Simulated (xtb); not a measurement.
CH$_{3}$S, charge -1, singlet, from a rough starting geometry (a state made from the parent by changing its charge); GFN2-xTB in xtb.

The xtb input:
```
$ xtb mol.xyz --gfn 2 --chrg -1 --opt vtight --json

# file mol.xyz
5

C     -0.10424163    -0.02301889     0.01206514
S      1.67943677     0.08693160     0.00032018
H     -0.50377137    -0.60292214    -0.81713958
H     -0.55637587    -0.40603376     0.95480958
H     -0.54317080     1.03125161    -0.08079496
```

### Question
What does xtb print? Leave out banner, timings and long lists.

### Answer

```
   ID    Z sym.   atoms
    1    6 C      1
    2   16 S      2
    3    1 H      3-5

           -------------------------------------------------
          |                Calculation Setup                |
           -------------------------------------------------

           -------------------------------------------------
          |                 G F N 2 - x T B                 |
           -------------------------------------------------

          ...................................................
          :                      SETUP                      :
          :.................................................:
          :  # basis functions                  17          :
          :  # atomic orbitals                  16          :
          :  # shells                            8          :
          :  # electrons                        14          :
          :  max. iterations                   250          :
          :  Hamiltonian                  GFN2-xTB          :
          :  restarted?                      false          :
          :  GBSA solvation                  false          :
          :  PC potential                    false          :
          :  electronic temp.          300.0000000     K    :
          :  accuracy                    1.0000000          :
          :  -> integral cutoff          0.2500000E+02      :
          :  -> integral neglect         0.1000000E-07      :
          :  -> SCF convergence          0.1000000E-05 Eh   :
          :  -> wf. convergence          0.1000000E-03 e    :
          :  Broyden damping             0.4000000          :
          :  net charge                         -1          :
          :  unpaired electrons                  0          :
          ...................................................

 iter      E             dE          RMSdq      gap      omega  full diag
   1     -7.0309648 -0.703096E+01  0.779E+00    6.09       0.0  T
   2     -7.1451176 -0.114153E+00  0.565E+00    4.71       1.0  T
   3     -7.1518212 -0.670359E-02  0.264E+00    4.65       1.0  T
   4     -7.1524190 -0.597859E-03  0.585E-01    4.36       1.0  T
   5     -7.1524045  0.145075E-04  0.207E-01    4.35       1.0  T
   6     -7.1524525 -0.480110E-04  0.935E-02    4.35       1.0  T
   7     -7.1524603 -0.776715E-05  0.268E-02    4.35       1.7  T
   8     -7.1524609 -0.639172E-06  0.414E-03    4.35      10.8  T
   9     -7.1524609 -0.119287E-07  0.604E-04    4.35      74.0  T
  10     -7.1524609 -0.127743E-09  0.474E-05    4.35     943.3  T

   *** convergence criteria satisfied after 10 iterations ***

         :::::::::::::::::::::::::::::::::::::::::::::::::::::
         ::                     SUMMARY                     ::
         :::::::::::::::::::::::::::::::::::::::::::::::::::::
         :: total energy              -7.101068665736 Eh    ::
         :: gradient norm              0.040947613933 Eh/a0 ::
         :: HOMO-LUMO gap              4.350244167831 eV    ::
         ::.................................................::
         :: SCC energy                -7.152460904117 Eh    ::
         :: -> isotropic ES            0.143399740519 Eh    ::
         :: -> anisotropic ES          0.002331283609 Eh    ::
         :: -> anisotropic XC          0.007167956459 Eh    ::
         :: -> dispersion             -0.001988005448 Eh    ::
         :: repulsion energy           0.051392238381 Eh    ::
         :: add. restraining           0.000000000000 Eh    ::
         :: total charge              -1.000000000000 e     ::
         :::::::::::::::::::::::::::::::::::::::::::::::::::::

      -----------------------------------------------------------
     |                   =====================                   |
     |                        A N C O P T                        |
     |                   =====================                   |
     |               Approximate Normal Coordinate               |
     |                Rational Function Optimizer                |
      -----------------------------------------------------------
      -----------------------------------------------------------
     |                   =====================                   |
     |                        A N C O P T                        |
     |                   =====================                   |
     |               Approximate Normal Coordinate               |
     |                Rational Function Optimizer                |
      -----------------------------------------------------------

          ...................................................
          :                      SETUP                      :
          :.................................................:
          :   optimization level         verytight          :
          :   max. optcycles                   200          :
          :   ANC micro-cycles                  20          :
          :   degrees of freedom                 9          :
          :.................................................:
          :   RF solver                   davidson          :
          :   write xtbopt.log                true          :
          :   linear?                        false          :
          :   energy convergence         0.1000000E-06 Eh   :
          :   grad. convergence          0.2000000E-03 Eh/α :
          :   maxmium RF displ.          1.0000000          :
          :   Hlow (freq-cutoff)         0.1000000E-01      :
          :   Hmax (freq-cutoff)         5.0000000          :
          :   S6 in model hess.         20.0000000          :
          ...................................................

generating ANC from exact Hessian ...
Using Lindh-Hessian (1995)
 Shifting diagonal of input Hessian by    0.0000000000000000
 Lowest  eigenvalues of input Hessian
    0.000000    0.000000    0.000000    0.000000    0.000000    0.000000
    0.057126    0.068413    0.083054    0.092123    0.119692    0.390675
[...]
 * total energy  :    -7.1010687 Eh     change       -0.1088019E-11 Eh
 * total energy  :    -7.1029145 Eh     change       -0.1845866E-02 Eh
 * total energy  :    -7.1032177 Eh     change       -0.3031396E-03 Eh
 * total energy  :    -7.1032509 Eh     change       -0.3320600E-04 Eh
 * total energy  :    -7.1032621 Eh     change       -0.1119602E-04 Eh
 * total energy  :    -7.1032628 Eh     change       -0.7433815E-06 Eh
 * total energy  :    -7.1032629 Eh     change       -0.1028743E-06 Eh
 * total energy  :    -7.1032629 Eh     change       -0.9856913E-08 Eh
   *** GEOMETRY OPTIMIZATION CONVERGED AFTER 8 ITERATIONS ***
[...]
          :  restarted?                      false          :
          :  GBSA solvation                  false          :
          :  PC potential                    false          :
          :  electronic temp.          300.0000000     K    :
          :  accuracy                    1.0000000          :
          :  -> integral cutoff          0.2500000E+02      :
          :  -> integral neglect         0.1000000E-07      :
          :  -> SCF convergence          0.1000000E-05 Eh   :
          :  -> wf. convergence          0.1000000E-03 e    :
          :  Broyden damping             0.4000000          :
          :  net charge                         -1          :
          :  unpaired electrons                  0          :
          ...................................................

 iter      E             dE          RMSdq      gap      omega  full diag
   1     -7.1594775 -0.715948E+01  0.818E-05    4.31       0.0  T
   2     -7.1594775 -0.461853E-12  0.462E-05    4.31     967.9  T
   3     -7.1594775 -0.923706E-13  0.132E-05    4.31    3392.2  T

   *** convergence criteria satisfied after 3 iterations ***

         :::::::::::::::::::::::::::::::::::::::::::::::::::::
         ::                     SUMMARY                     ::
         :::::::::::::::::::::::::::::::::::::::::::::::::::::
         :: total energy              -7.103262929983 Eh    ::
         :: gradient norm              0.000025017110 Eh/a0 ::
         :: HOMO-LUMO gap              4.305022519782 eV    ::
         ::.................................................::
         :: SCC energy                -7.159477500353 Eh    ::
         :: -> isotropic ES            0.145737255409 Eh    ::
         :: -> anisotropic ES          0.001866458667 Eh    ::
         :: -> anisotropic XC          0.007403831472 Eh    ::
         :: -> dispersion             -0.001954308896 Eh    ::
         :: repulsion energy           0.056214570370 Eh    ::
         :: add. restraining           0.000000000000 Eh    ::
         :: total charge              -1.000000000000 e     ::
         :::::::::::::::::::::::::::::::::::::::::::::::::::::

           -------------------------------------------------
          |                Property Printout                |
           -------------------------------------------------

    * Orbital Energies and Occupations

         #    Occupation            Energy/Eh            Energy/eV
      -------------------------------------------------------------
         1        2.0000           -0.4341836             -11.8147
         2        2.0000           -0.3950594             -10.7501
         3        2.0000           -0.2961364              -8.0583
         4        2.0000           -0.2961315              -8.0581
         5        2.0000           -0.2276745              -6.1953
         6        2.0000           -0.0891697              -2.4264
         7        2.0000           -0.0891692              -2.4264 (HOMO)
         8                          0.0690375               1.8786 (LUMO)
         9                          0.2404940               6.5442
        10                          0.2404952               6.5442
        11                          0.2636066               7.1731
        12                          0.2636070               7.1731
        13                          0.3351229               9.1192
        14                          0.4088587              11.1256
        15                          0.4088730              11.1260
        16                          0.5535509              15.0629
      -------------------------------------------------------------
                  HL-Gap            0.1582067 Eh            4.3050 eV
             Fermi-level           -0.0100658 Eh           -0.2739 eV

     #   Z          covCN         q      C6AA      α(0)
     1   6 C        3.741     0.058    19.682     6.329
     2  16 S        0.971    -0.919   183.676    22.923
     3   1 H        0.924    -0.046     3.998     3.127
     4   1 H        0.924    -0.046     3.998     3.127
     5   1 H        0.924    -0.046     3.998     3.127

 Mol. C6AA /au·bohr⁶  :        573.082692
 Mol. C8AA /au·bohr⁸  :      19404.326666
 Mol. α(0) /au        :         38.632761

Wiberg/Mayer (AO) data.
largest (>0.10) Wiberg bond orders for each atom

 ---------------------------------------------------------------------------
     #   Z sym  total        # sym  WBO       # sym  WBO       # sym  WBO
 ---------------------------------------------------------------------------
     1   6 C    3.986 --     2 S    1.024     5 H    0.987     3 H    0.987
                             4 H    0.987
     2  16 S    1.056 --     1 C    1.024
     3   1 H    0.998 --     1 C    0.987
     4   1 H    0.998 --     1 C    0.987
     5   1 H    0.998 --     1 C    0.987
 ---------------------------------------------------------------------------

Topologies differ in total number of bonds
Writing topology from bond orders to xtbtopo.mol

molecular dipole:
                 x           y           z       tot (Debye)
 q only:       -2.777      -0.115      -0.034
   full:       -3.469      -0.136      -0.036       8.825
molecular quadrupole (traceless):
                xx          xy          yy          xz          yz          zz
 q only:       -8.998      -0.539       4.489      -0.146      -0.006       4.509
  q+dip:      -13.235      -0.762       6.604      -0.190      -0.007       6.631
   full:      -12.059      -0.709       6.016      -0.185      -0.007       6.042

optimized geometry written to: xtbopt.xyz

           -------------------------------------------------
          | TOTAL ENERGY               -7.103262929983 Eh   |
          | GRADIENT NORM               0.000025017110 Eh/α |
          | HOMO-LUMO GAP               4.305022519782 eV   |
           -------------------------------------------------

normal termination of xtb
```
